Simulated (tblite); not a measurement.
Cl3OSi, charge -1, singlet, at a GFN2-xTB geometry (a state made from the parent by changing its charge); tblite with GFN1-xTB.

The tblite input:
```
$ tblite run mol.xyz --method gfn1 --charge -1 --spin 0 --grad --json tblite.json --no-restart

# file mol.xyz
5

O      0.04498458    -0.00987836     1.97627383
Si     0.01041740    -0.00228760     0.45765975
Cl     1.76168184    -0.61555035    -0.47904920
Cl    -0.36070435     1.84572936    -0.41843612
Cl    -1.43072573    -1.22364646    -0.40942215
```

What the program printed (banner, timings and long lists left out):

```
xTB calculator
 | screened Coulomb repulsion
 | Coulomb electrostatics
 |  * isotropic Klopman-Ohno-Mataga-Nishimoto electrostatics
 |  * onsite third-order electrostatics
 | DFT-D3(BJ) dispersion correction

halogen bonding energy    0.0000000000000E+00 Eh
repulsion energy          6.4865389910641E-02 Eh
dispersion energy        -2.7355775833315E-03 Eh
number of electrons       3.2000000000000E+01 e
integral cutoff           2.8146159136829E+01 bohr

------------------------------------------------------------
  cycle        total energy    energy error   density error
------------------------------------------------------------
      1     -19.69129043288  -1.9753420E+01   6.3123750E-01
      2     -19.85079398668  -1.5950355E-01   3.3778249E-01
      3     -19.85100307004  -2.0908336E-04   1.1705659E-01
      4     -19.85097874593   2.4324108E-05   1.0389542E-02
      5     -19.85103375681  -5.5010878E-05   4.8254888E-03
      6     -19.85106153905  -2.7782235E-05   2.5522447E-03
      7     -19.85107630007  -1.4761023E-05   1.2659399E-04
      8     -19.85107630261  -2.5391103E-09   1.2194403E-04
      9     -19.85107633579  -3.3184683E-08   5.1022508E-06
------------------------------------------------------------

electronic energy        -1.9913206148120E+01 Eh
total energy             -1.9851076335793E+01 Eh

Post processing:
 | Mayer-Wiberg bond orders

[Info] Tight-binding results written to 'tblite.txt'
[Info] JSON dump of results written to 'tblite.json'
```
